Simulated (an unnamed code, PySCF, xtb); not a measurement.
Gas-phase reaction R1 → P1, each structure at its B3LYP-D3(BJ)/def2-TZVP stationary point, reached from a drawn start; harmonic modes at that level show minima.
R1, FGeH7OSi (SMILES F.[SiH3][O][GeH3]) (charge 0, multiplicity 1):
| atom | x (Å) | y (Å) | z (Å) |
|---|---|---|---|
| Si | 1.6257 | -0.1018 | -0.1601 |
| O | 0.0260 | 0.0487 | 0.2438 |
| Ge | -1.4690 | -0.0966 | -0.7706 |
| H | 1.9825 | 0.9021 | -1.1900 |
| H | 2.4114 | 0.1171 | 1.0694 |
| H | 1.8828 | -1.4550 | -0.7065 |
| H | -1.4718 | -1.5146 | -1.3597 |
| H | -2.6189 | 0.1516 | 0.2042 |
| H | -1.3674 | 0.9710 | -1.8695 |
| F | -0.6469 | 0.5856 | 2.7089 |
| H | -0.3544 | 0.3918 | 1.8300 |
P1, FGeH7OSi (SMILES F[SiH3].[OH][GeH3]) (charge 0, multiplicity 1):
```xyz
11

Si    -1.558     0.850     1.169
F     -0.766     1.956     0.295
H     -2.869     1.450     1.500
H     -1.752    -0.357     0.345
H     -0.796     0.570     2.397
O      1.261    -0.033     0.228
Ge     1.319    -1.110    -1.209
H      1.157     0.896    -0.008
H      1.392    -2.520    -0.612
H      0.044    -0.918    -2.052
H      2.567    -0.784    -2.051
```

P less R. No zero-point or thermal terms; no spin–orbit coupling. One arrangement of each flexible species, with no search for the lowest. No counterpoise correction.

Frozen-core correlation throughout. In cc and def2 sets filled d and f shells under p-block atoms count as core.

Codes used: unnamed code (Gaussian orbitals); PySCF for the D3/D4 terms; xtb for the GFN methods. No computed number here is a measurement.

Task: One of these levels gives 41.8 meV for the reaction energy. Name it.
A. r2SCAN-D4/def2-TZVPPD
B. HF/def2-SVPD
C. GFN1-xTB
D. MP2/def2-SVPD

Result: D, MP2/def2-SVPD. The others give -556.7 (GFN1-xTB), -70.3 (HF/def2-SVPD), -97.4 (r2SCAN-D4/def2-TZVPPD)

The unnamed code is a program for electronic structure.
